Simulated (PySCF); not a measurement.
Harmonic spectrum computed at PBE0 in the def2-TZVP basis family (core potentials from Rb on, PySCF, no spin–orbit coupling):

```
symmetry  ω (cm⁻¹)  IR (km/mol, summed over degenerate members)
       e       172                                          8.7
      a1       193                                         18.3
       e       583                                          224
      a1       609                                         65.2
```

**Question.** Which molecule gave it? In each, all ligands are bound to the one heavy central atom.
A. InF₃ (singlet)
B. SbF₃ (singlet)
C. AtF₃ (singlet)
D. BiF₃ (singlet)

**Answer.** D. It has C3v symmetry with Bi–F 1.987 Å (×3).

Time and hardware: 4 timed runs behind this (inputs of 4 atoms) took 20 s to 1.8 min of wall time each, on 4 threads (processor not recorded).
